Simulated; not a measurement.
Harmonic vibrations of Cu(NCMe)(NH2) (C2H5CuN2) by finite differences.

```yaml
crystal:
  periodic: [false, false, false]
  atoms:
    - {symbol: Cu, position_ang: [0.007314, 0.128753, -1.738337]}
    - {symbol: N, position_ang: [0.002845, 0.097323, 0.070768]}
    - {symbol: C, position_ang: [0.002094, 0.045623, 1.245143]}
    - {symbol: C, position_ang: [-0.006425, -0.022014, 2.694152]}
    - {symbol: H, position_ang: [-0.021748, 0.995812, 3.136377]}
    - {symbol: H, position_ang: [0.896643, -0.550599, 3.062502]}
    - {symbol: H, position_ang: [-0.900966, -0.572520, 3.051243]}
    - {symbol: N, position_ang: [0.014330, 0.264752, -3.551452]}
    - {symbol: H, position_ang: [0.818680, -0.214993, -3.983965]}
    - {symbol: H, position_ang: [-0.812757, -0.172157, -3.986430]}
basis:
  gaussian: {orbitals: def2-SVP}
hamiltonian: {xc: pbe, dispersion: d4}
scf: {omitted_lower_state_checks: [starts]}
phonons: {temperatures: {t_min: 298.15, t_max: 900, t_step: 200}}
```

```sh
$ dft run in.yaml --threads 4 --pin off --events-out ev --progress --plain --max-ram 3916MiB
```

Output, abridged:

```
Functional definition: PBE
mean field -49753.17223458 eV, -1828.3953557093 hartree, gradient 3.8e-5 eV, S^2 0.000000; 0 other end points of the search recorded, 0 dependent functions left out
mean field -49753.17221739 eV, -1828.3953550776 hartree, gradient 1.4e-6 eV, S^2 0.000000; 0 other end points of the search recorded, 0 dependent functions left out
mean field -49753.17222096 eV, -1828.3953552089 hartree, gradient 1.6e-6 eV, S^2 0.000000; 0 other end points of the search recorded, 0 dependent functions left out
mean field -49753.17221451 eV, -1828.3953549719 hartree, gradient 2.6e-6 eV, S^2 0.000000; 0 other end points of the search recorded, 0 dependent functions left out
mean field -49753.17222947 eV, -1828.3953555215 hartree, gradient 2.7e-6 eV, S^2 0.000000; 0 other end points of the search recorded, 0 dependent functions left out
mean field -49753.17209966 eV, -1828.3953507513 hartree, gradient 1.4e-6 eV, S^2 0.000000; 0 other end points of the search recorded, 0 dependent functions left out
mean field -49753.17217441 eV, -1828.3953534982 hartree, gradient 1.6e-6 eV, S^2 0.000000; 0 other end points of the search recorded, 0 dependent functions left out
mean field -49753.17224746 eV, -1828.3953561826 hartree, gradient 1.6e-6 eV, S^2 0.000000; 0 other end points of the search recorded, 0 dependent functions left out
mean field -49753.17219468 eV, -1828.3953542432 hartree, gradient 1.6e-6 eV, S^2 0.000000; 0 other end points of the search recorded, 0 dependent functions left out
mean field -49753.17223435 eV, -1828.3953557011 hartree, gradient 1.6e-6 eV, S^2 0.000000; 0 other end points of the search recorded, 0 dependent functions left out
mean field -49753.17220495 eV, -1828.3953546205 hartree, gradient 1.6e-6 eV, S^2 0.000000; 0 other end points of the search recorded, 0 dependent functions left out
mean field -49753.17184697 eV, -1828.3953414651 hartree, gradient 1.6e-6 eV, S^2 0.000000; 0 other end points of the search recorded, 0 dependent functions left out
mean field -49753.17187412 eV, -1828.3953424626 hartree, gradient 1.6e-6 eV, S^2 0.000000; 0 other end points of the search recorded, 0 dependent functions left out
mean field -49753.17216704 eV, -1828.3953532275 hartree, gradient 1.6e-6 eV, S^2 0.000000; 0 other end points of the search recorded, 0 dependent functions left out
mean field -49753.17224780 eV, -1828.3953561952 hartree, gradient 1.6e-6 eV, S^2 0.000000; 0 other end points of the search recorded, 0 dependent functions left out
mean field -49753.17221514 eV, -1828.3953549952 hartree, gradient 1.6e-6 eV, S^2 0.000000; 0 other end points of the search recorded, 0 dependent functions left out
mean field -49753.17220664 eV, -1828.3953546828 hartree, gradient 1.6e-6 eV, S^2 0.000000; 0 other end points of the search recorded, 0 dependent functions left out
mean field -49753.17182308 eV, -1828.3953405872 hartree, gradient 1.7e-6 eV, S^2 0.000000; 0 other end points of the search recorded, 0 dependent functions left out
mean field -49753.17174372 eV, -1828.3953376705 hartree, gradient 1.6e-6 eV, S^2 0.000000; 0 other end points of the search recorded, 0 dependent functions left out
mean field -49753.17209021 eV, -1828.3953504040 hartree, gradient 2.8e-6 eV, S^2 0.000000; 0 other end points of the search recorded, 0 dependent functions left out
mean field -49753.17206443 eV, -1828.3953494566 hartree, gradient 2.4e-6 eV, S^2 0.000000; 0 other end points of the search recorded, 0 dependent functions left out
mean field -49753.17207290 eV, -1828.3953497676 hartree, gradient 2.4e-6 eV, S^2 0.000000; 0 other end points of the search recorded, 0 dependent functions left out
mean field -49753.17208323 eV, -1828.3953501476 hartree, gradient 2.2e-6 eV, S^2 0.000000; 0 other end points of the search recorded, 0 dependent functions left out
mean field -49753.17210152 eV, -1828.3953508196 hartree, gradient 9.6e-7 eV, S^2 0.000000; 0 other end points of the search recorded, 0 dependent functions left out
mean field -49753.17206242 eV, -1828.3953493826 hartree, gradient 2.5e-6 eV, S^2 0.000000; 0 other end points of the search recorded, 0 dependent functions left out
mean field -49753.17222719 eV, -1828.3953554377 hartree, gradient 2.1e-6 eV, S^2 0.000000; 0 other end points of the search recorded, 0 dependent functions left out
mean field -49753.17221881 eV, -1828.3953551298 hartree, gradient 2.2e-6 eV, S^2 0.000000; 0 other end points of the search recorded, 0 dependent functions left out
mean field -49753.17214026 eV, -1828.3953522434 hartree, gradient 1.7e-6 eV, S^2 0.000000; 0 other end points of the search recorded, 0 dependent functions left out
mean field -49753.17215867 eV, -1828.3953529199 hartree, gradient 2.7e-6 eV, S^2 0.000000; 0 other end points of the search recorded, 0 dependent functions left out
mean field -49753.17222845 eV, -1828.3953554843 hartree, gradient 3.0e-6 eV, S^2 0.000000; 0 other end points of the search recorded, 0 dependent functions left out
mean field -49753.17218667 eV, -1828.3953539487 hartree, gradient 1.3e-6 eV, S^2 0.000000; 0 other end points of the search recorded, 0 dependent functions left out
mean field -49753.17217061 eV, -1828.3953533587 hartree, gradient 1.5e-6 eV, S^2 0.000000; 0 other end points of the search recorded, 0 dependent functions left out
mean field -49753.17215902 eV, -1828.3953529326 hartree, gradient 2.6e-6 eV, S^2 0.000000; 0 other end points of the search recorded, 0 dependent functions left out
mean field -49753.17220887 eV, -1828.3953547646 hartree, gradient 2.4e-6 eV, S^2 0.000000; 0 other end points of the search recorded, 0 dependent functions left out
mean field -49753.17219746 eV, -1828.3953543452 hartree, gradient 2.1e-6 eV, S^2 0.000000; 0 other end points of the search recorded, 0 dependent functions left out
mean field -49753.17221765 eV, -1828.3953550874 hartree, gradient 2.9e-6 eV, S^2 0.000000; 0 other end points of the search recorded, 0 dependent functions left out
mean field -49753.17220541 eV, -1828.3953546376 hartree, gradient 2.9e-6 eV, S^2 0.000000; 0 other end points of the search recorded, 0 dependent functions left out
mean field -49753.17215997 eV, -1828.3953529674 hartree, gradient 2.7e-6 eV, S^2 0.000000; 0 other end points of the search recorded, 0 dependent functions left out
mean field -49753.17217200 eV, -1828.3953534097 hartree, gradient 1.4e-6 eV, S^2 0.000000; 0 other end points of the search recorded, 0 dependent functions left out
mean field -49753.17220226 eV, -1828.3953545216 hartree, gradient 2.4e-6 eV, S^2 0.000000; 0 other end points of the search recorded, 0 dependent functions left out
mean field -49753.17220071 eV, -1828.3953544647 hartree, gradient 2.0e-6 eV, S^2 0.000000; 0 other end points of the search recorded, 0 dependent functions left out
mean field -49753.17221320 eV, -1828.3953549238 hartree, gradient 2.8e-6 eV, S^2 0.000000; 0 other end points of the search recorded, 0 dependent functions left out
mean field -49753.17221107 eV, -1828.3953548454 hartree, gradient 3.0e-6 eV, S^2 0.000000; 0 other end points of the search recorded, 0 dependent functions left out
mean field -49753.17207103 eV, -1828.3953496990 hartree, gradient 1.7e-6 eV, S^2 0.000000; 0 other end points of the search recorded, 0 dependent functions left out
mean field -49753.17207201 eV, -1828.3953497350 hartree, gradient 1.6e-6 eV, S^2 0.000000; 0 other end points of the search recorded, 0 dependent functions left out
mean field -49753.17214915 eV, -1828.3953525698 hartree, gradient 1.5e-6 eV, S^2 0.000000; 0 other end points of the search recorded, 0 dependent functions left out
mean field -49753.17221569 eV, -1828.3953550151 hartree, gradient 2.0e-6 eV, S^2 0.000000; 0 other end points of the search recorded, 0 dependent functions left out
mean field -49753.17207681 eV, -1828.3953499116 hartree, gradient 9.9e-7 eV, S^2 0.000000; 0 other end points of the search recorded, 0 dependent functions left out
mean field -49753.17217619 eV, -1828.3953535636 hartree, gradient 2.5e-6 eV, S^2 0.000000; 0 other end points of the search recorded, 0 dependent functions left out
mean field -49753.17210730 eV, -1828.3953510319 hartree, gradient 1.7e-6 eV, S^2 0.000000; 0 other end points of the search recorded, 0 dependent functions left out
mean field -49753.17219191 eV, -1828.3953541412 hartree, gradient 1.6e-6 eV, S^2 0.000000; 0 other end points of the search recorded, 0 dependent functions left out
mean field -49753.17222301 eV, -1828.3953552843 hartree, gradient 2.2e-6 eV, S^2 0.000000; 0 other end points of the search recorded, 0 dependent functions left out
mean field -49753.17219076 eV, -1828.3953540990 hartree, gradient 2.1e-6 eV, S^2 0.000000; 0 other end points of the search recorded, 0 dependent functions left out
mean field -49753.17221317 eV, -1828.3953549226 hartree, gradient 1.4e-6 eV, S^2 0.000000; 0 other end points of the search recorded, 0 dependent functions left out
mean field -49753.17219630 eV, -1828.3953543028 hartree, gradient 1.6e-6 eV, S^2 0.000000; 0 other end points of the search recorded, 0 dependent functions left out
mean field -49753.17218742 eV, -1828.3953539763 hartree, gradient 1.6e-6 eV, S^2 0.000000; 0 other end points of the search recorded, 0 dependent functions left out
mean field -49753.17210399 eV, -1828.3953509105 hartree, gradient 1.8e-6 eV, S^2 0.000000; 0 other end points of the search recorded, 0 dependent functions left out
mean field -49753.17222450 eV, -1828.3953553390 hartree, gradient 2.2e-6 eV, S^2 0.000000; 0 other end points of the search recorded, 0 dependent functions left out
mean field -49753.17219751 eV, -1828.3953543471 hartree, gradient 2.0e-6 eV, S^2 0.000000; 0 other end points of the search recorded, 0 dependent functions left out
mean field -49753.17220940 eV, -1828.3953547839 hartree, gradient 1.4e-6 eV, S^2 0.000000; 0 other end points of the search recorded, 0 dependent functions left out
mean field -49753.17219961 eV, -1828.3953544243 hartree, gradient 1.6e-6 eV, S^2 0.000000; 0 other end points of the search recorded, 0 dependent functions left out
WARN: phonons: 3 modes above zero are rigid motions of the cell's bodies and no vibrations: the zero-point energy, free energy, entropy and heat capacity leave them out. With what each would have added to F at 898 K, by the weight of its row in the mesh: 0.14 cm⁻¹ (-0.651 eV; rigid weight 1.000, of which rotation 0.006), 3.18 cm⁻¹ (-0.409 eV; rigid weight 1.000, of which rotation 1.000), 12.88 cm⁻¹ (-0.300 eV; rigid weight 0.678, of which rotation 0.678). A body is a set of atoms that hang together within twice the van der Waals contact; here: 10 atoms, out of reach of every periodic image. What nothing holds moves and turns at no cost, which is at zero frequency: what stands here is left by the forces on the atoms, the periodic images, the SCF threshold and the grid, and changes its size and its sign with the last two. The forces' share comes down as the geometry is relaxed further. The table is the vibrational part alone. If the cell is meant as a crystal, declare phonons.rigid_motions: translations: the three translations of the whole cell alone are then left out. The least rigid weight left out is 0.67775 and the largest kept is 0.20044. The rigid motions are mixed with soft vibrations: those modes' frequencies are not settled, nor the sums by as much as one such mode adds.
Total energy: -49753.33917565 eV, -1828.4014906805 hartree
Atom 0 at     0.007314     0.128753    -1.738337 Å, force    -0.000738    -0.002859    -0.001153 eV/Å
Atom 1 at     0.002845     0.097323     0.070768 Å, force     0.010556     0.005666    -0.009860 eV/Å
Atom 2 at     0.002094     0.045623     1.245143 Å, force    -0.016146     0.001882     0.008887 eV/Å
Atom 3 at    -0.006425    -0.022014     2.694152 Å, force     0.005208    -0.001369    -0.004690 eV/Å
Atom 4 at    -0.021748     0.995812     3.136377 Å, force     0.001691    -0.004326     0.005779 eV/Å
Atom 5 at     0.896643    -0.550599     3.062502 Å, force     0.001708     0.002683    -0.000119 eV/Å
Atom 6 at    -0.900966    -0.572520     3.051243 Å, force    -0.001789     0.000725    -0.002139 eV/Å
Atom 7 at     0.014330     0.264752    -3.551452 Å, force    -0.000296    -0.015511    -0.004460 eV/Å
Atom 8 at     0.818680    -0.214993    -3.983965 Å, force    -0.018090     0.007111     0.004583 eV/Å
Atom 9 at    -0.812757    -0.172157    -3.986430 Å, force     0.017894     0.005997     0.003170 eV/Å
Dipole moment:    -0.010106    -0.273563     1.426194 e Å
Vibrations: 68.93 70.88 75.92 203.00 205.20 344.94 378.78 388.66 462.13 635.24 716.78 979.24 983.27 984.16 1330.17 1378.90 1383.03 1484.52 2275.27 2968.65 3057.99 3065.64 3375.35 3458.32 cm⁻¹, zero-point energy 1.876809 eV
Checks for a lower state left out: starts
```

Hardware: 4 threads of Arm Neoverse V1 on a shared host. Wall time 47 s.

The relaxation made no stability test and no search for a lower SCF solution.
